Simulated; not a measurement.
Ionisation ladder of iodine, from I XXII to I XXIV. Each ion is in the ground configuration listed by NIST, and IE = E(next ion) - E(this ion). Calculated with a radial shooting solver on a logarithmic mesh with Libxc functionals: Dirac Kohn-Sham, PBE, spin-unpolarised, spherical densities, point nucleus; open shells are shared between the two j in proportion to 2j + 1.

| species | configuration | IE, Delta-SCF (eV) | -e(HOMO) (eV) | HOMO | IE, NIST (eV) | kind | error (eV) |
|---|---|---|---|---|---|---|---|
| I XXII | [Ar] 3d10 4s2 4p2 | 641.16 | 619.34 | 4p3/2 | 649 | theory | -7.8 |
| I XXIII | [Ar] 3d10 4s2 4p1 | 674.42 | 652.34 | 4p3/2 | 683 | theory | -8.6 |
| I XXIV | [Ar] 3d10 4s2 | 769.29 | 752.01 | 4s1/2 | 762 | theory | +7.3 |

Reference values: NIST Atomic Spectra Database (exp. = measured, semi-emp. = semi-empirical, theory = theoretical value adopted there). The ionisation energy per charge of the ion left behind rises most, in proportion, at I XXIV ([Ar] 3d10 4s2), from 29.323 to 32.054 eV. Spin polarisation and multiplet splitting are left out, so open shells lie too high by an amount that depends on their filling. Sharing an open shell by 2j + 1 raises it above the true ground level by a part of the spin-orbit splitting, which enters the differences from NIST.

Beside tabulated values, note that spin-unpolarised runs miss the spin-polarisation part of the exchange energy of open shells.

Timing: 4 timed runs behind this took 0.08 to 2.7 s of wall time each, on one thread (processor not recorded).
